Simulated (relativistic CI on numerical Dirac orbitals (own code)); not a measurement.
**Sensitivity of the levels of Mc XV to α and to the nuclear radius**

Computed by Dirac-Coulomb-Breit CI, KLI orbitals optimised for each configuration, derivatives by finite differences, unscaled Slater integrals, QED left out (own radial code, finite nucleus).

CI space (outside the closed core [Xe] 4f14 5d10 5f14 6s2): 6p6 6d, 6p6 7s, 6p6 6f, 6p5 6d2, 6p6 7p, 6p5 6d 6f, 6p6 7d. Double excitations out of closed p, d and f shells are left out; levels of such configurations are missing from the list, as are those of other unlisted configurations, and high levels can miss mixing partners.

With x = (α/α₀)² − 1 an excitation energy changes as ω = ω₀ + qx; K = 2q/ω₀ is the relative enhancement. Terms are leading LS components, so labels can repeat. The field-shift factor is F = δν/δ⟨r²⟩ for the transition from the lowest level.

Lowest level 6p6 6d 2D_3/2.

| Level | ω₀ (cm⁻¹) | q (cm⁻¹) | K | F (GHz/fm²) |
| --- | --- | --- | --- | --- |
| 6p6 6d 2D_5/2 | 58927 | 50350 | 1.71 | 77.9 |
| 6p6 7s 2S_1/2 | 266831 | -424800 | -3.18 | 4010 |
| 6p6 7p 2P°_1/2 | 414416 | -371500 | -1.79 | 1170 |
| 6p5 6d2 4D°_3/2 | 465633 | 24700 | 0.106 | 224 |
| 6p5 6d2 4D°_1/2 | 466494 | 28380 | 0.122 | 232 |
| 6p5 6d2 4F°_5/2 | 477243 | 26110 | 0.109 | 228 |
| 6p5 6d2 2G°_7/2 | 484163 | 24010 | 0.0992 | 225 |
| 6p5 6d2 4P°_3/2 | 506311 | 29270 | 0.116 | 232 |
| 6p5 6d2 4D°_5/2 | 516602 | 72850 | 0.282 | 297 |
| 6p5 6d2 4D°_7/2 | 528079 | 75320 | 0.285 | 302 |
| 6p5 6d2 4G°_9/2 | 528561 | 74120 | 0.28 | 301 |
| 6p5 6d2 4D°_3/2 | 535147 | 75730 | 0.283 | 300 |
| 6p5 6d2 4P°_5/2 | 536340 | 75470 | 0.281 | 304 |

At this charge energies of transitions that change n are usually good to better than 1 %, and those within a shell (Δn = 0) to a few per cent. Levels and lines within the n = 5 or 6 shells can be off by up to 10 % or somewhat more, and those that change n by about 2 %, since core polarisation is missing.
